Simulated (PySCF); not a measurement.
Here is a job for PySCF.
```python
from pyscf import gto, scf, solvent

mol = gto.M(
    atom='''
O    -0.64972614   -1.25153793   -0.21775270
S    -0.01021287   -0.00142809    0.28134405
O    -0.74901694    1.19633970   -0.20893163
O     1.41916882    0.05805441   -0.13600378
''',
    basis='6-31g',
    spin=2,
    verbose=4,
)

mf = scf.UHF(mol)
mf = mf.PCM()
mf.with_solvent.method = 'IEF-PCM'
mf.with_solvent.eps = 46.826
mf.with_solvent.vdw_scale = 1.1
mf.kernel()
```

Question: What HOMO energy does HF/6-31G, IEF-PCM(dimethylsulfoxide) run with PySCF give?

Answer: -11.96 eV

Question: What is the computed dipole moment (HF/6-31G, IEF-PCM(dimethylsulfoxide))?

Answer: 2.57 D

Question: What is the computed Mulliken (on the basis functions themselves) charges in atom order (HF/6-31G, IEF-PCM(dimethylsulfoxide))?

Answer: O1 -0.55, S2 1.64, O3 -0.55, O4 -0.55

Question: Give the nuclear repulsion energy at the level HF/6-31G, IEF-PCM(dimethylsulfoxide).

Answer: 177.8273 Eh

Question: Estimate the number of basis functions that HF/6-31G, IEF-PCM(dimethylsulfoxide) returns for this input.

Answer: 40

Question: Estimate the <S^2> that HF/6-31G, IEF-PCM(dimethylsulfoxide) returns for this input.

Answer: 2.092

These values belong to triplet sulfur trioxide at a pyramidal geometry, not to its ground state, which is a planar closed-shell singlet. The SCF solution isn't shown to be the lowest triplet.
